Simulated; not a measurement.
Values are calculated unless marked as measured or tabulated.
All-electron atom: Th XXXII in [Kr] 4d10 4f13 (the NIST ground configuration). Code: a radial shooting solver on a logarithmic mesh with Libxc functionals. Model: Dirac Kohn-Sham, relativistic LDA (MacDonald-Vosko exchange, VWN5 correlation), spin-unpolarised, spherical densities, finite nucleus; open shells fill j = l - 1/2 first; Fermi nuclear charge, rms radius 5.7848 fm.

Radial electron density D(r) = 4 pi r^2 rho(r):

| r (bohr) | D(r) (e/bohr) |
|---|---|
| 0.0007065 | 12.44 |
| 0.000803 | 14.87 |
| 0.0009054 | 17.53 |
| 0.001021 | 20.61 |
| 0.001151 | 24.17 |
| 0.001298 | 28.24 |
| 0.001475 | 33.22 |
| 0.001663 | 38.53 |
| 0.001875 | 44.48 |
| 0.002114 | 51.09 |
| 0.002384 | 58.37 |
| 0.002709 | 66.81 |
| 0.003055 | 75.29 |
| 0.003444 | 84.17 |
| 0.003883 | 93.29 |
| 0.004413 | 103.0 |
| 0.004976 | 111.7 |
| 0.00561 | 119.7 |
| 0.006326 | 126.6 |
| 0.007132 | 132.0 |
| 0.008106 | 135.7 |
| 0.00914 | 137.0 |
| 0.01031 | 136.2 |
| 0.01162 | 133.5 |
| 0.0131 | 129.6 |
| 0.01489 | 124.9 |
| 0.01679 | 121.5 |
| 0.01893 | 120.2 |
| 0.02134 | 122.2 |
| 0.02406 | 128.0 |
| 0.02735 | 138.0 |
| 0.03083 | 149.6 |
| 0.03477 | 160.8 |
| 0.0392 | 169.1 |
| 0.0442 | 171.8 |
| 0.05023 | 167.6 |
| 0.05664 | 158.3 |
| 0.06386 | 147.3 |
| 0.072 | 139.3 |
| 0.08118 | 138.3 |
| 0.09226 | 145.5 |
| 0.104 | 156.3 |
| 0.1173 | 164.0 |
| 0.1322 | 162.2 |
| 0.1491 | 149.0 |
| 0.1695 | 126.9 |
| 0.1911 | 108.0 |
| 0.2154 | 98.77 |
| 0.2429 | 100.7 |
| 0.2761 | 108.6 |
| 0.3113 | 111.9 |
| 0.3509 | 104.6 |
| 0.3957 | 86.47 |
| 0.4461 | 62.54 |
| 0.5071 | 37.90 |
| 0.5717 | 20.33 |
| 0.6446 | 9.312 |
| 0.7268 | 3.597 |
| 0.8195 | 1.155 |
| 0.9314 | 0.2741 |
| 1.05 | 0.05619 |
| 1.184 | 0.008891 |

D(r) has 4 maxima, at r = 0.00929, 0.0438, 0.122, 0.306 bohr, and minima at 0.0188, 0.0780, 0.222 bohr, inside which lie 2.06, 11.01, 30.53 electrons.

The calculation behind this needed 0.12 s on one thread (processor not recorded).
